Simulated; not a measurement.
Results of a calculation; reference values are marked as such.
Po73+, configuration [Ne] 3s1. Code: a radial shooting solver on a logarithmic mesh with Libxc functionals. Model: scalar-relativistic Kohn-Sham, PW91, spin-unpolarised, spherical densities, finite nucleus; Fermi nuclear charge, rms radius 5.5628 fm.

Normalised radial functions P(r) = r R(r), r in bohr:

r              1s       3s
0.0008225  2.1077   0.4202
0.001133   2.6472   0.5248
0.00156    3.2913   0.6471
0.002148   4.0363   0.7838
0.002958   4.8584   0.9252
0.004107   5.7206   1.0543
0.005656   6.4730   1.1287
0.007788   6.9763   1.0974
0.01073    7.0320   0.8890
0.01477    6.4653   0.4358
0.02034    5.2385  -0.2752
0.02801    3.5684  -1.1128
0.03858    1.9154  -1.7147
0.05312    0.7412  -1.5383
0.07316    0.1830  -0.2396
0.1016     0.0229   1.7439
0.1399     0.0013   2.8956
0.1926     0.0000   2.3429
0.2652     0.0000   0.9828
0.3653     0.0000   0.1858
0.503      0.0000   0.0124

1s: eigenvalue -100187 eV, 0 radial nodes, <r> = 0.0155 bohr, 90 % of the charge inside 0.0285 bohr. 3s: eigenvalue -9665.1 eV, 2 radial nodes at r = 0.0182, 0.0763 bohr, <r> = 0.155 bohr, 90 % of the charge inside 0.225 bohr.

Time and hardware: the run behind this took 0.07 s of wall time on one thread of Intel Xeon Platinum 8375C. The host was shared with other jobs, which can slow a run.
